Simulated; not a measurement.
Numerical settings for neutral rutherfordium, [Rn] 5f14 6d2 7s2. All-electron calculation, scalar-relativistic Kohn-Sham, LDA (Slater exchange, Perdew-Wang correlation), spin-polarised, spherical densities, finite nucleus; open shells are filled with parallel spins first (spin-orbit coupling, left out, can overturn this in heavy ions); Fermi nuclear charge, rms radius 5.95 fm (estimated from 0.836 A^(1/3) + 0.57 fm). Program: a radial shooting solver on a logarithmic mesh with Libxc functionals. The defaults (mesh step 0.008 in ln r, mesh end at 40 bohr or more with all orbitals vanishing there, Anderson mixing 0.5 over 9 steps, residual threshold near 1e-9 with the energy settled to 1e-9 hartree or 1e-11 of itself, here a cap of 80 iterations) give E = -38442.684 hartree and 6d at -2.647 eV in 15 iterations. Run on one thread of a shared host, so times are rough (Arm Neoverse V2): 0.36 s of CPU time, 0.36 s wall, 15 iterations on 2440 mesh points. Changes against that run (0 stands for a change within the tolerance of the run):

[
 {"setting": "mesh step in ln r 0.003", "iterations": "15", "converged": "yes", "E (mhartree)": "0", "e(6d) (meV)": "0", "CPU (s)": "0.94"},
 {"setting": "mesh step in ln r 0.005", "iterations": "15", "converged": "yes", "E (mhartree)": "0", "e(6d) (meV)": "0", "CPU (s)": "0.57"},
 {"setting": "mesh step in ln r 0.012", "iterations": "15", "converged": "yes", "E (mhartree)": "0", "e(6d) (meV)": "0", "CPU (s)": "0.25"},
 {"setting": "mesh end (bohr) 3", "iterations": "14", "converged": "level above zero", "E (mhartree)": "+3.13e+03", "e(6d) (meV)": "+2.34e+04", "CPU (s)": "0.28"},
 {"setting": "mesh end (bohr) 1", "iterations": "13", "converged": "level above zero", "E (mhartree)": "+4.91e+05", "e(6d) (meV)": "+1.04e+06", "CPU (s)": "0.25"},
 {"setting": "residual threshold 1e-13", "iterations": "22", "converged": "yes", "E (mhartree)": "0", "e(6d) (meV)": "0", "CPU (s)": "0.42"},
 {"setting": "residual threshold 0.1", "iterations": "11", "converged": "yes", "E (mhartree)": "0", "e(6d) (meV)": "+0.0766", "CPU (s)": "0.3"},
 {"setting": "mixing 1.5", "iterations": "16", "converged": "yes", "E (mhartree)": "0", "e(6d) (meV)": "0", "CPU (s)": "0.38"},
 {"setting": "linear mixing, mixing 1", "iterations": "80", "converged": "no", "E (mhartree)": "+2.65e+06", "e(6d) (meV)": "+2.66e+03", "CPU (s)": "6.6"},
 {"setting": "linear mixing, mixing 0.8", "iterations": "80", "converged": "no", "E (mhartree)": "+1.18e+05", "e(6d) (meV)": "-9.35e+03", "CPU (s)": "3.6"},
 {"setting": "mixing history 3", "iterations": "18", "converged": "yes", "E (mhartree)": "0", "e(6d) (meV)": "0", "CPU (s)": "0.4"},
 {"setting": "iteration cap 5", "iterations": "5", "converged": "no", "E (mhartree)": "+2.52", "e(6d) (meV)": "-242", "CPU (s)": "0.16"}
]

Settled on a wrong energy, with an occupied level pushed above zero by the early mesh end: mesh end (bohr) 3 (+3.13 hartree); mesh end (bohr) 1 (+491 hartree). Apart from these: no run marked as converged misses the energy by more than 1 mhartree. A mesh that ends early acts as a hard wall.
